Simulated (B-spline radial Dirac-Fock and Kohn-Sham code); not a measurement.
## Core-hole lifetimes of Md⁶⁺

System: Md⁶⁺ in the configuration [Rn] 5f9.

The computed values come from a radial atomic solver: one-electron (LDA, Dirac) transition rates at Dirac-Fock energies.

Partial widths are in eV. Coster-Kronig decay leaves a hole in the same principal shell; its rates are the weakest part of the model, often 1.5 to 2.5 times too large and more for N holes. Holes without an open Auger channel, or with an unreliable SCF state, are not listed.

```
      hole  radiative  Auger  Coster-Kronig  total  fluorescence yield  lifetime (fs)
    K (1s)        132   2.48              0    134               0.982        0.00491
   L1 (2s)       4.01   2.39           11.3   17.7               0.227         0.0372
L2 (2p1/2)       6.76   3.17           2.65   12.6               0.537         0.0523
L3 (2p3/2)       5.53   5.12              0   10.6               0.519         0.0618
   M1 (3s)      0.211   1.89           18.1   20.2              0.0105         0.0326
M2 (3p1/2)      0.218   1.98           13.8   16.0              0.0136         0.0411
M3 (3p3/2)      0.247   3.00           9.02   12.3              0.0201         0.0536
M4 (3d3/2)      0.338   4.13          0.242   4.71              0.0717          0.140
M5 (3d5/2)      0.308   4.47              0   4.78              0.0645          0.138
   N1 (4s)     0.0150  0.627           11.3   11.9             0.00126         0.0553
N2 (4p1/2)     0.0175  0.675           9.16   9.85             0.00178         0.0668
N3 (4p3/2)     0.0118  0.792           7.55   8.36             0.00141         0.0788
N4 (4d3/2)    0.00805  0.923           4.50   5.43                   ?              ?
N5 (4d5/2)    0.00622   1.05           5.03   6.08             0.00102          0.108
N6 (4f5/2)   0.000294  0.711              0  0.711            0.000414          0.926
N7 (4f7/2)   0.000260  0.838              0  0.838            0.000310          0.786
```

Q: What are the fluorescence yield and the lifetime of the N4 (4d3/2) hole?

A: The yield is the radiative width over the total, 0.00148, and the lifetime is ħ/Γ = 0.121 fs.
